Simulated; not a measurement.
C₄H₁₁As, charge -1, doublet, at the geometry of the source list (a state made from the parent by changing its charge; the spin is typed, not shown lowest) (a gas-phase anion, which may not be bound at this level); REVPBE/STO-3G.

The input:
Input:
```yaml
crystal:
  periodic: [false, false, false]
  atoms:
    - {symbol: C, position_ang: [-0.08740000, 1.16880000, 0.76160000]}
    - {symbol: C, position_ang: [0.00820000, -0.09490000, -0.08360000]}
    - {symbol: C, position_ang: [-0.10500000, -1.32450000, 0.81330000]}
    - {symbol: C, position_ang: [-1.10940000, -0.10710000, -1.12230000]}
    - {symbol: As, position_ang: [1.77300000, -0.19690000, -1.06620000]}
    - {symbol: H, position_ang: [-1.03760000, 1.20090000, 1.29690000]}
    - {symbol: H, position_ang: [-0.02260000, 2.05890000, 0.13380000]}
    - {symbol: H, position_ang: [0.71770000, 1.20280000, 1.49660000]}
    - {symbol: H, position_ang: [-0.02570000, -2.24060000, 0.22260000]}
    - {symbol: H, position_ang: [-1.05540000, -1.33510000, 1.34390000]}
    - {symbol: H, position_ang: [0.69840000, -1.32720000, 1.55240000]}
    - {symbol: H, position_ang: [-1.06060000, -1.01630000, -1.72710000]}
    - {symbol: H, position_ang: [-1.01950000, 0.75420000, -1.78950000]}
    - {symbol: H, position_ang: [-2.08880000, -0.06700000, -0.64170000]}
    - {symbol: H, position_ang: [1.81890000, 1.27520000, -1.36110000]}
    - {symbol: H, position_ang: [2.59580000, 0.04890000, 0.17040000]}
basis:
  gaussian:
    orbitals: STO-3G
hamiltonian:
  xc: revpbe
total_charge: -1
magnetization: {spin_polarized: true, initial_magnetization: 1}
accuracy: high
```

Output, abridged:

```
Functional definition: revPBE
996 factors; integrals over basis functions are off by at most 3.4e-9 eV
mean field evaluation 1: about -64411.9545 eV, gradient 1.8e1 eV
mean field evaluation 2: about -64409.5235 eV, gradient 2.9e1 eV
mean field evaluation 4: about -64415.4686 eV, gradient 2.1e0 eV
mean field evaluation 8: about -64415.3570 eV, gradient 7.8e-2 eV
mean field evaluation 16: about -64415.3571 eV, gradient 3.1e-5 eV
mean field -64415.35705558 eV, -2367.2207094955 hartree, gradient 4.6e-8 eV, S^2 0.751070; 1 other end points of the search recorded, 0 dependent functions left out
reference -64415.35705895 eV, -2367.2207096194 hartree; 35, 34 occupied and 14, 15 virtual orbitals, 996 factors
Total energy: -64415.35705895 eV, -2367.2207096194 hartree
```
